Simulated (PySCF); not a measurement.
Two species compared at the same levels of theory.

First species: C5H13O2P.
Geometry (PBE0-D3(BJ)/def2-SVP, Å), atoms numbered from 1 in this order:
```
atom  x, y, z in Å
C1    -2.7139    0.7056   -0.4561
C2    -2.2449   -0.5537    0.2607
P3    -0.5154   -0.4198    0.8058
O4    -0.2659    0.7868    1.6795
C5     0.5329   -0.4588   -0.6803
C6     2.0323   -0.5962   -0.4086
C7     2.5485    0.3805    0.6562
O8     2.0320    1.6651    0.5095
H9    -3.7924    0.6594   -0.6654
H10   -2.5210    1.5911    0.1669
H11   -2.1938    0.8480   -1.4156
H12   -2.3598   -1.4611   -0.3559
H13   -2.8272   -0.7145    1.1834
H14   -0.2754   -1.6771    1.4394
H15    0.3439    0.5120   -1.1686
H16    0.1708   -1.2514   -1.3559
H17    2.2760   -1.6283   -0.1023
H18    2.5569   -0.4208   -1.3622
H19    2.3182   -0.0264    1.6607
H20    3.6491    0.4275    0.5859
H21    1.1774    1.6517    0.9858
```

Second species: C2H10N2Si.
SMILES: `CN[SiH2]NC`

Levels: CAM-B3LYP/def2-SVPD for HOMO energy, LUMO energy, HOMO–LUMO gap and static isotropic polarisability; TDDFT CAM-B3LYP/def2-SVPD for lowest singlet excitation. Geometries: PBE0-D3(BJ)/def2-SVP. Each species is one conformer at its optimised geometry, gas phase, non-relativistic unless stated; the electronic structure was computed with PySCF and density fitting.

The conformers computed, where there is a choice (atom-mapped SMILES and torsion angles):
- `[CH3:1][NH:2][SiH2:3][NH:4][CH3:5]`: C1–N2–Si3–N4 147°, N2–Si3–N4–C5 145°

The conformers of `CC[P@H](=O)CCCO` aren't listed.

Problem. Which has the higher HOMO energy?

Solution. The second: -7.93 eV against -8.77 eV, a difference of 0.84 eV.

Problem. Which of the two has the higher S1 energy, and by how much?

Solution. The first: 7.21 eV against 6.12 eV, a difference of 1.09 eV.

Problem. Which has the higher HOMO–LUMO gap?

Solution. The first: 9.76 eV against 9.33 eV, a difference of 0.43 eV.

Problem. Which has the higher static isotropic polarisability?

Solution. The first: 91.7 au against 69.9 au, a difference of 21.8 au.

Problem. Which has the higher LUMO energy?

Solution. The second: 1.40 eV against 0.99 eV, a difference of 0.41 eV.

On the first: No computed singlet falls in the visible range (750 to 380 nm, 1.65 to 3.26 eV); S1 lies 3.95 eV above its blue end. In wavenumbers S1 is 58200 cm⁻¹ (1 eV = 8065.54 cm⁻¹).

On the second: S1 lies 3.21 eV below the HOMO–LUMO gap; its leading configuration is HOMO→LUMO, weight 0.67. The principal polarisabilities are 60.4, 63.8 and 85.7 au; their mean is the isotropic value.

Cost: of two timed runs behind this (TDDFT CAM-B3LYP/def2-SVPD; inputs of 15 to 21 atoms), the shorter took 27 s of wall time and the longer 8.5 min, on one thread of Arm Neoverse V1 or Intel Xeon Platinum 8488C. The hosts were shared with other jobs.
